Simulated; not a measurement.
Reactions of `CNBCN`.

Isolated molecules relaxed with PBE0-D4/def2-TZVP; ΔE leaves out vibrations. CCSD(T)/CBS adds triple-zeta CCSD(T) − MP2 to the extrapolated MP2 energy (def2 sets, frozen cores). This one scheme is used for every species. DFT in def2-TZVPP. Elements past krypton have def2 core potentials. For Br, Ge, Sn outer-core shells are correlated without core-valence functions, which leaves a few kJ/mol of doubt a bond. Scalar relativity is left out up to krypton. One conformer a species, not always the lowest.

```tsv
reaction	CCSD(T)/CBS(def2) (kcal/mol)
`CNBCN` + H₂O → `NCBO` + CH₃NH₂	-2.6
`CNBCN` + `BN` → `BNBNC` + CH₃NH₂	-16.7
`CNBCN` + `[NH2][Al]([F])[Br]` → `C[NH][Al]([F])[Br]` + `NBCN`	?
`CNBCN` + `[F][GeH]([F])[Cl]` → `NCBCl` + `C[NH][GeH]([F])[F]`	?
`CNBCN` → `CNB(C)N`	-41.7
`CNBCN` + H₂S → `CNBS` + CH₃NH₂	-17.6
`CNBCN` + `[CH3][SnH3]` → `CBNC` + `N[CH2][SnH3]`	0.2
`CNBCN` + HBr → `NCBBr` + CH₃NH₂	11.1
`CNBCN` → `NBCCN`	?
`CNBCN` + `NBCl` → `CNBCl` + `NBCN`	-0.1
```

Problem. Fill in the missing values. (Estimate.)

Solution. Computed: `CNBCN` + `[NH2][Al]([F])[Br]` → `C[NH][Al]([F])[Br]` + `NBCN`: +3.0 kcal/mol; `CNBCN` + `[F][GeH]([F])[Cl]` → `NCBCl` + `C[NH][GeH]([F])[F]`: +19.5 kcal/mol; `CNBCN` → `NBCCN`: -11.0 kcal/mol.

Largest T1 diagnostic: 0.013, for `BNBNC`.

Wall-clock times of runs on species here (2 to 14 atoms): PBE0-D4/def2-TZVPP single point (23 runs), 0.2 to 3.6 s each; PBE0-D4/def2-TZVP vibrational analysis (18 runs), 0.8 s to 3.1 min each. They ran on 2 to 4 threads of various AMD EPYC, Arm Neoverse and Intel Xeon processors (where recorded). Some hosts were shared with other jobs. The program was a development build.
